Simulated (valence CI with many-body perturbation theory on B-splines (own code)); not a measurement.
Fl LXXV: magnetic and hyperfine properties of the levels

Computed by configuration interaction combined with many-body perturbation theory (CI+MBPT): four valence electrons over a frozen Dirac-Fock core [Kr], a basis of 9 s, 9 p, 10 d, 8 f, 5 g, 3 h, 1 i functions for each j, with the one-electron correlation potential Σ1, the two-electron term Σ2, the three-electron term Σ3, Breit, model QED; selected CI, second order for the rest (own B-spline code, finite nucleus).

The last digits are not significant, and no measured levels were compared; by estimate large intervals hold to a few tenths of a per cent, small ones and those within an open d or f shell to about a per cent. The list stops below the first excitations out of the core. Only levels of the ground parity were solved; by the run's estimate the other parity begins above the list, which can be wrong where configurations are misplaced. The start configuration was taken from a lighter ion of the sequence.

A/g_I is the dipole constant over the nuclear g factor μ/I (μ in nuclear magnetons, uniformly magnetised nucleus), B/Q the quadrupole constant per barn. Both hold the static response of the core; the bare values leave it out. Large factors of s and p1/2 electrons are usually good to 5 to 10 %; those of open d and f shells near neutrality can be off by tens of per cent, and small factors of p3/2, d and f electrons come from cancelling terms and can be off by a factor of two or in sign, in half-filled shells by more. B is blank for J = 1/2, where it vanishes, and for nearly pure S terms. Energies count from the lowest level. Levels with J = 0 are left out.

Levels are named by their leading jj configuration (3d3/2^4 stands for four electrons in 3d with j = 3/2), which in mixed levels can hold well under half, so a name can repeat and another be missing.

| Level | E (cm⁻¹) | g | A/g_I (MHz) | A/g_I bare | B/Q (MHz/b) | B/Q bare |
| --- | --- | --- | --- | --- | --- | --- |
| (4d3/2^3 4d5/2) J=1 | 1343200 | 1.489 | -28300 | -21800 | 24300 | 22800 |
| (4d3/2^3 4d5/2) J=4 | 1414500 | 1.041 | 95300 | 97800 | -12500 | -14700 |
| (4d3/2^3 4d5/2) J=2 | 1439500 | 1.158 | 63000 | 66600 | 133000 | 128000 |
| (4d3/2^3 4d5/2) J=3 | 1455100 | 1.078 | 85900 | 88700 | 102000 | 97200 |

Timing: the calculation behind this took 61 s on one thread of Arm Neoverse V2. The host was shared with other jobs, which can slow a run.
